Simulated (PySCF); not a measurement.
Match the calculated data to a structure.

All candidates are C3H6Se.

| technique | computed result |
| --- | --- |
| 1H NMR | chemical shifts (computed TMS as zero) by class: 2.62 (1 H), 1.70 (1 H), 0.83 (2 H), 0.50 (2 H) ppm [GIAO PBE0/pcSseg-1] |
| Rotational structure | rotational constants A, B, C: 15.471, 2.521, 2.387 GHz [PBE0-D3(BJ)/def2-SVP] |
| UV, first state | lowest singlet excitation: 4.94 eV (251 nm, f = 0.003) [TDDFT CAM-B3LYP/def2-SVPD] |
| NMR, other nuclei | isotropic shieldings of nuclei other than C and H, by class: 1693 (1 Se) ppm [GIAO PBE0/pcSseg-1] |
| Valence photoelectron | vertical ionisation energy: 8.88 eV [ΔSCF CAM-B3LYP/def2-SVPD] |
| Polarisability | 62.9 au [CAM-B3LYP/def2-SVPD] |
| 13C NMR | chemical shifts (computed TMS as zero) by class: 10.5 (2 C), 8.4 (1 C) ppm [GIAO PBE0/pcSseg-1] |
| XPS | C1s 290.9 (×2), C1s 291.1 eV [ΔSCF SCAN, pcX-2 on the ionised atom, pcseg-1 elsewhere, spin-free X2C] |
| Triplet | lowest triplet excitation (Tamm–Dancoff): 4.50 eV [TDA CAM-B3LYP/def2-SVPD] |
| Dipole | 1.47 D [CAM-B3LYP/def2-SVPD] |

The electronic properties come from PySCF, for the isolated species, density fitting. Levels stand in brackets. Isolated species at its PBE0-D3(BJ)/def2-SVP geometry (one conformer only). The calculation (core ionisation apart) is non-relativistic and has no spin–orbit coupling, an omission that weighs most on selenium. Each NMR value is the plain mean over a class of atoms that symmetry, rotation or inversion makes alike.

Question: Which candidate is it?
A. `[SeH]C1CC1`
B. `C1C[Se]C1`
C. `CCC=[Se]`

Answer: A. It is `[SeH]C1CC1`. Numbering: `[SeH:1][CH:2]1[CH2:3][CH2:4]1`. 3 carbons fall into 2 classes; from least to most shielded: three-membered-ring carbon [C3/C4] (10.5 ppm, 2 C, up to 4.1 ppm apart in this geometry), ring sp3 carbon bound to selenium [C2] (8.4 ppm). Hydrogen classes from least to most shielded: 1 H on a selenium bonded to C and H, Se1 (2.62 ppm), 1 H on an sp3 carbon bound to selenium, C2 (1.70 ppm), 2 H on 2 three-membered-ring carbons, C3/C4 (0.83 ppm), 2 H on 2 three-membered-ring carbons, C3/C4 (0.50 ppm). The other shieldings belong to: 1693 ppm, selenium bonded to C and H [Se1]. The core levels belong to: C1s 290.9 eV, three-membered-ring carbon [C3/C4]; C1s 291.1 eV, sp3 carbon bound to selenium [C2]. One atom of each topological class was ionised and stands for its class. No core level of Se was computed. The first electron is taken from the HOMO, whose largest Löwdin shares are 0.74 on the selenium bonded to C and H, 0.10 on the sp3 carbon bound to selenium, 0.06 on the hydrogen on selenium and 0.05 on a three-membered-ring carbon. By its constants the optimised geometry is an asymmetric top. NMR values of atoms bound to Se lack the spin–orbit term that these neighbours bring.

The others, at the same levels:
- `C1C[Se]C1` fails: its computed 13C shifts are 32.2 (1 C), 27.0 (2 C) ppm, 1H shifts are 2.99 (4 H), 2.79 (2 H) ppm and rotational constant A is 9.762 GHz (against 15.471 GHz).
- `CCC=[Se]` fails: it has 3 carbon classes against 2; its computed 13C shifts are 297.2 (1 C), 54.7 (1 C), 14.7 (1 C) ppm, 1H shifts are 12.11 (1 H), 3.26 (2 H), 1.34 (3 H) ppm and lowest singlet excitation is 2.07 eV (599 nm, f = 0.000) (against 4.94 eV).

Each candidate is one conformer, not necessarily the lowest. Dipoles, sizes and rotational constants follow the conformer. The torsions of the flexible species, by atom-mapped SMILES:
- `[SeH:1][CH:2]1[CH2:3][CH2:4]1`: H–Se1–C2–C3 142°
- `[CH3:1][CH2:2][CH:3]=[Se:4]`: C1–C2–C3–Se4 -125°

Run times: 8 timed runs behind this (inputs of 10 atoms) needed 8.1 to 68 s of wall time each (median 15 s), on one thread (processor not recorded). Among them: PBE0/pcSseg-1 NMR shielding (3 runs), 8.1 to 16 s each; PBE0-D3(BJ)/def2-SVP geometry optimisation (2 runs), 14 to 68 s each; TDDFT CAM-B3LYP/def2-SVPD (2 runs), 27 to 58 s each. This isn't a like-for-like benchmark.
